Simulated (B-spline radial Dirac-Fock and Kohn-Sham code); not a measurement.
These are calculated numbers from a radial atomic solver; the model is Dirac-Fock energy differences between relaxed states, corrected for Breit and QED terms. Free neutral atoms.

Problem. Order these X-ray lines by photon energy, lowest first.
A. Cm Lβ5
B. Am Lβ3
C. Np Lβ5
D. Rn Lγ6
E. Po Lβ7
F. Hg Lγ1

Solution. E (13626.5 eV), F (13827.7 eV), D (17281.0 eV), C (17505.6 eV), A (18851.3 eV), B (19104.3 eV).
